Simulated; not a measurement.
# Relative stability

The two ends of one reaction step of CH4Cl2Si, closed shell (PBE0-D4/def2-TZVP).

A:

```
8
angstrom
Si -0.7443 2.0985 -0.0493
C 0.8951 -0.9916 0.0977
H 0.1151 -1.0342 0.8580
Cl -2.0945 1.4005 1.3704
Cl -1.6508 1.4697 -1.8123
H 0.4416 -0.9620 -0.8930
H 1.5122 -0.1042 0.2492
H 1.5256 -1.8768 0.1793
```

B:

```csv
atom,x (Å),y (Å),z (Å)
Si1,0.0188,1.2323,-0.4635
C2,1.0719,-0.3344,-0.3564
H3,-2.0963,0.1239,1.2347
Cl4,-1.2111,0.5339,2.0736
Cl5,-1.7077,0.3629,-1.3690
H6,1.4892,-0.4884,-1.3615
H7,1.9125,-0.1923,0.3285
H8,0.5225,-1.2378,-0.0864
```

Program: an electronic-structure code. Basis: def2-TZVPP. Cores are frozen in the correlated methods. B3LYP uses VWN-RPA correlation.

Question: Which structure is lower at CCSD(T), and by how much? (Judge from chemistry; the value comes from the calculation.)

Answer: By the calculation: A, by 132.3 kJ/mol (electronic energy, against the other). By their contacts, A is a complex of SiCl₂ + CH₄ and B is a complex of CH₃ClSi ([CH3][Si][Cl]) + HCl.

All methods give the same order:

```csv
method,E(B) − E(A) (kJ/mol)
SPW92,116.0
PBE-D4,131.2
BLYP-D4,138.3
r2SCAN-D4,135.6
B97M-V,138.9
PBE0-D4,130.6
B3LYP-D4,137.8
r2SCAN0-D4,134.4
BHLYP-D4,138.0
CAM-B3LYP-D4,135.1
wB97X-V,131.6
wB97M-V,133.4
B2PLYP,140.5
PBE-QIDH,131.9
RPA on PBE,132.6
HF,149.5
MP2,134.1
CCSD,133.0
CCSD(T),132.3
```

T1 diagnostic: at most 0.012. The restricted Hartree–Fock reference is unstable towards an unrestricted one at one or more of these structures.

Labels in which every atom is bracketed show which atoms are joined, not bond orders.

For scale, one of the runs: CCSD(T)/def2-TZVPP, 213 basis functions (an equivalent command: `dft run in.yaml --threads 4`). Hardware: 4 CPU threads, shared host. Wall time 53 s; peak host memory 2.8 GiB.
